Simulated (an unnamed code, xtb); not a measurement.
One start relaxed at several levels (xtb for GFN2-xTB, else the unnamed code in def2-TZVP; the unnamed code runs restricted): F2H4OSi2, drawn as F[SiH](F)O[SiH3].

```xyz
9

Si    -0.6214    -1.1321     0.5377
F      1.8129     2.3047    -0.0273
F     -0.7373     1.8470    -0.9366
Si     0.6789     1.1105    -0.3886
O      0.3532     0.1967     1.0336
H     -1.8805    -0.6521    -0.0548
H      0.1073    -1.9682    -0.4301
H     -0.9441    -1.9545     1.7130
H      1.2311     0.2483    -1.4470
```
Charge 0, spin multiplicity 1.

Bonds are judged by distance (1.2 times the sum of covalent radii, 1.32 for bridging hydrogen, 1.5 where pieces are held stiffly; atoms across a flat four-ring of two O, N, S or halogen bridges, and doubly bridged s-block atoms, are not joined).

```
level                                                    first stationary point  lowering from it (kcal/mol)  final structure  point group  F–Si bonds (Å)  O–Si bonds (Å)  Si–H bonds (Å)  lowest mode (cm⁻¹)  rough cost (core-s, shared machine)
--------  ---------------------------------------------------------------------  ---------------------------  ---------------  -----------  --------------  --------------  --------------  ------------------  -----------------------------------
GFN2-xTB  very flat minimum (lowest mode 15 cm⁻¹; its symmetry is not resolved)                          0.0       same bonds           C1           1.592  1.589 to 1.636  1.433 to 1.460                  15                                    -
PBE       very flat minimum (lowest mode 16 cm⁻¹; its symmetry is not resolved)                          0.0       same bonds           C1           1.601  1.617 to 1.664  1.473 to 1.493                  16                                  300
PBE0      very flat minimum (lowest mode 14 cm⁻¹; its symmetry is not resolved)                          0.0       same bonds           C1             ___             ___             ___                  14                                  600
```

Q: Estimate the withheld PBE0 entries.

A: 
- PBE0, F–Si bonds (Å): 1.582
- PBE0, O–Si bonds (Å): 1.599 to 1.644
- PBE0, Si–H bonds (Å): 1.464 to 1.483

GFN2-xTB: Another start of this set ends 4.50 kcal/mol lower at this level (F[SiH2]O[SiH2]F; C2).
